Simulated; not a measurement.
The numbers below are computed, except where a source is named.
Es, 99 electrons, occupied as [Rn] 5f11 7s2. Code: a radial shooting solver on a logarithmic mesh with Libxc functionals. Model: scalar-relativistic Kohn-Sham, exchange-only PBE, spin-unpolarised, spherical densities, point nucleus.

Unscreened Slater integrals over Kohn-Sham orbitals (cm^-1).

integral,value
"F0(7s,7s)",49682
"F0(7s,5f)",64037
"G3(7s,5f)",3195.2
"F0(7s,6p)",62440
"G1(7s,6p)",5803.2
"F0(7s,6s)",63715
"G0(7s,6s)",1942.9
"F0(5f,5f)",173770
"F2(5f,5f)",84435
"F4(5f,5f)",54671
"F6(5f,5f)",39997
"F0(5f,6p)",136560
"F2(5f,6p)",58953
"G2(5f,6p)",38956
"G4(5f,6p)",28410
"F0(5f,6s)",161190
"G3(5f,6s)",49844
"F0(6p,6p)",120730
"F2(6p,6p)",65508
"F0(6p,6s)",133920
"G1(6p,6s)",80528
"F0(6s,6s)",154690

Derived for the open shells (J is the average intra-shell exchange parameter used in DFT+U). 5f: F4/F2 = 0.647, F6/F2 = 0.474, J = (286 F2 + 195 F4 + 250 F6)/6435 = 6963 cm^-1.

The calculation behind this needed 0.16 s (wall time) on one thread (processor not recorded).
